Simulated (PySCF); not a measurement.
Magnetic shielding above rings: a mixed set.

Definitions: NICS(0) = −σiso at the ring centroid; NICS(1) = −σiso and NICS(1)zz = −σzz at ±1 Å along the ring normal z. Level: GIAO PBE0/pcSseg-1 (PySCF, non-relativistic, gas phase) on the PBE0-D3(BJ)/def2-SVP geometries, one conformer each. Spin–orbit coupling is left out although an atom past zinc is present. Atom numbers follow the mapped SMILES.

Problem. Order these rings by mean NICS(1)zz, lowest (most negative) first (ppm).
A. ring C3–C4–C5–P6–C7–C8 in `[CH2:1]=[CH:2][c:3]1[cH:4][cH:5][p:6][cH:7][cH:8]1`
B. ring C1–C2–C3–Al4–C5 in `[CH2:1]1[CH2:2][CH2:3][AlH:4][CH2:5]1`
C. ring C5–C6–C7–C8–O9 in `[O:1]=[S:2](=[O:3])([OH:4])[c:5]1[cH:6][cH:7][cH:8][o:9]1`
D. ring C1–Si2–C3–Si4–C5–Si6 in `[CH2:1]1[SiH2:2][CH2:3][SiH2:4][CH2:5][SiH2:6]1`
E. ring C4–N5–N6–N8–C9 in `[CH3:1][C:2](=[O:3])[c:4]1[n:5][n:6]([CH3:7])[n:8][c:9]1[Br:10]`
F. ring C2–C3–C4–C5–C10 in `[CH2:1]=[C:2]1[CH:3]=[CH:4][c:5]2[cH:6][cH:7][cH:8][cH:9][c:10]21`

Solution. E (-28.2), C (-26.0), A (-24.6), B (-2.2), F (0.3), D (4.3).

```tsv
SMILES	ring	NICS(0)	NICS(1)	NICS(1)zz	HOMA	rms pucker (Å)	ring atoms with four or more neighbours
CC(=O)c1nn(C)nc1Br	5-membered ring with 3 N; formal bonds all aromatic	-12.0	-12.3	-28.2	0.96	0.00	0
O=S(=O)(O)c1ccco1	5-membered ring with O; formal bonds all aromatic	-12.7	-10.6	-26.0	0.46	0.00	0
C=Cc1ccpcc1	6-membered ring with P; formal bonds all aromatic	-6.7	-10.0	-24.6	0.91	0.00	0
C1C[CH2][AlH][CH2]1	5-membered ring with Al; formal bonds all single	-2.9	-3.0	-2.2	–	0.19	4
C=C1C=Cc2ccccc21	5-membered carbocycle; formal bonds 1 aromatic, 1 double, 3 single	2.5	-2.7	0.3	-0.15	0.00	0
C1[SiH2]C[SiH2]C[SiH2]1	6-membered ring with 3 Si; formal bonds all single	-2.2	-1.9	4.3	–	0.28	6
```

NICS(0) gives another order. The isotropic NICS(1) gives the same order. Over the 4 rings with a HOMA value its correlation coefficient with NICS(1)zz is -0.90. HOMA uses Krygowski's 1993 parameters; it is left out where a ring has a four-coordinate atom, a triple bond, no multiple bond or a kind of bond without parameters. NICS(1) and NICS(1)zz are means over the two faces.

Timing: 6 timed runs behind this (PBE0/pcSseg-1 NMR shielding; inputs of 13 to 18 atoms) took 8.6 to 59 s of wall time each (median 23 s), on one thread of Arm Neoverse V2 or Intel Xeon 6975P-C (where recorded). Some hosts were shared, so the times are rough.
